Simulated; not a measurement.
`O[SiH2][SiH2]CCl` + `O[SiH2]/C=C/Cl` → `O[SiH2]/C=C\[SiH2]O` + `ClC[SiH2]Cl`  (redistribution)

Program: an electronic-structure code. Geometries: PBE0-D4/def2-TZVP. ΔE: electronic, gas phase. CCSD(T)/CBS is the MP2 limit (def2-TZVPP, def2-QZVPP) plus CCSD(T) − MP2 in def2-TZVPP, frozen cores. Double bonds are as drawn, so ΔE can hold a change between cis and trans. Functionals use def2-TZVPP. B3LYP here is the variant with VWN-RPA as its local correlation; programs differ in this. One conformer a species, not always the lowest.

| level | ΔE (kJ/mol) | difference from CCSD(T)/CBS |
| --- | --- | --- |
| B3LYP-D4 | -164.9 | 3.9 |
| ωB97X-V | -162.9 | 5.9 |
| B2PLYP | -166.2 | 2.6 |
| PBE | -143.3 | 25.5 |
| MP2/def2-TZVPP | -174.8 | -6.0 |
| CCSD/def2-TZVPP | -167.9 | 0.9 |
| CCSD(T)/def2-TZVPP | -166.7 | 2.1 |
| HF/def2-QZVPP | -174.8 | -6.0 |
| MP2/def2-QZVPP | -176.1 | -7.3 |
| HF/CBS(def2) | -174.8 | -6.0 |
| CCSD(T)/CBS | -168.8 | 0 |

Largest T1 diagnostic among the species: 0.012.

From PBE to PBE0 (25 % exact exchange), in def2-TZVPP and without D4, ΔE moves by −9.0 kJ/mol. The D4 term adds −6.1 kJ/mol with B3LYP and −3.2 kJ/mol with PBE0; it sums over pairs of atoms, weighted by their polarisabilities, and B3LYP, whose exchange is more repulsive, gets the larger term.

CCSD(T)/CBS has its own doubt, a few kJ/mol and more with outer-core shells, so smaller differences from it don't rank the levels.

Wall-clock times of runs on species here (8 to 14 atoms): PBE0-D4/def2-TZVPP single point (4 runs), 3.1 to 51 s each on 2 to 4 threads, plus one NVIDIA H100 GPU for one of the runs; PBE0-D4/def2-TZVP vibrational analysis (2 runs), 2.4 to 4 min each on 2 to 4 threads. They ran on various AMD EPYC, Arm Neoverse and Intel Xeon processors (where recorded). Some hosts and some GPUs were shared with other jobs. The program was a development build.
